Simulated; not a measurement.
Cost and result for the atomization energy of `[CH3][In-]([CH3])([NH3+])[F]` (14 atoms, 13 bonds).

Z-matrix (Å, degrees):
```
C
In 1 2.145
H 1 1.092 2 111.2
H 1 1.091 2 110.8 3 120.3
H 1 1.091 2 109.1 3 -120.4
C 2 2.145 1 137.9 3 -62.6
N 2 2.374 1 102.8 3 63.5
F 2 2.024 1 108.9 3 144.2
H 6 1.091 2 109.1 1 -176.6
H 6 1.091 2 110.8 1 -57.3
H 6 1.092 2 111.2 1 63.0
H 7 1.012 2 118.6 1 -5.4
H 7 1.012 2 118.6 1 -140.9
H 7 1.020 2 90.9 1 106.9
```

Charge 0, multiplicity 1. Correlated methods include outer-core shells of In, which these sets cover unevenly. In takes the def2 core potential. All single points use the PBE0-D4/def2-TZVP geometry. It is one conformer, not always the lowest. Program: an electronic-structure code. All runs use 4 threads of an Arm Neoverse V2 on a shared host. Times are those of one run each, without the atoms' runs, and a repeat can differ threefold. Electronic energies, without spin–orbit coupling; frozen cores. CCSD(T)/CBS adds CCSD(T) − MP2 in def2-TZVPP to the MP2 limit, and its time is that of the two runs behind it. T1 = 0.012. With those shells the extrapolation isn't a true limit. HSE06 is the plane-wave form, built on full-range PBE exchange.

CCSD(T)/CBS is a level of theory with its own doubt, some kJ/mol a heavy atom from the limit and from the frozen cores, so smaller differences don't rank the functionals.

| level | functions | wall time | atomization (kcal/mol) | difference from CCSD(T)/CBS | per bond |
| --- | --- | --- | --- | --- | --- |
| LDA (SPW92)/def2-TZVPP | 300 | 1.7 s | 1294.6 | 145.6 | 11.2 |
| BLYP-D4/def2-TZVPP | 300 | 3 s | 1136.7 | -12.3 | -0.9 |
| PBE0-D4/def2-TZVPP | 300 | 4.3 s | 1137.0 | -12.0 | -0.9 |
| BHLYP-D4/def2-TZVPP | 300 | 4.3 s | 1110.7 | -38.3 | -2.9 |
| HSE06-D4/def2-TZVPP | 300 | 4.6 s | 1137.4 | -11.6 | -0.9 |
| r2SCANh-D4/def2-TZVPP | 300 | 6.5 s | 1134.1 | -14.9 | -1.1 |
| B2PLYP/def2-TZVPP | 300 | 8.5 s | 1129.4 | -19.6 | -1.5 |
| ωB97X-V/def2-TZVPP | 300 | 11 s | 1145.5 | -3.5 | -0.3 |
| ωB97M-V/def2-TZVPP (with forces) | 300 | 16 s | 1145.9 | -3.1 | -0.2 |
| CCSD(T)/def2-SVP | 127 | 20 s | 1080.9 | -68.1 | -5.2 |
| MP2/def2-QZVPP | 580 | 37 s | 1144.3 | -4.7 | -0.4 |
| CCSD(T)/def2-TZVPP | 300 | 22 min | 1118.8 | -30.2 | -2.3 |
| CCSD(T)/CBS(def2) | – | 22 min | 1149.0 | 0.0 | 0.0 |

From PBE to PBE0 (25 % exact exchange), in def2-TZVPP and without D4, the atomization energy moves by −17.1 kcal/mol: exact exchange takes away binding that semilocal exchange gives to molecules. In def2-TZVPP, CCSD(T) changes the Hartree–Fock value by +290.8 kcal/mol (the triples alone add +14.7 kcal/mol) and MP2 changes it by +298.4 kcal/mol; breaking electron pairs costs correlation energy, which Hartree–Fock lacks. The D4 term adds +8.9 kcal/mol with B3LYP and +4.8 kcal/mol with PBE0; it sums over pairs of atoms, weighted by their polarisabilities, and B3LYP, whose exchange is more repulsive, gets the larger term.

B3LYP here is the variant with VWN-RPA as its local correlation; programs differ in this.

Spin–orbit coupling would lower the free In atoms strongly, and the atomization energy with them, by more than many differences here.
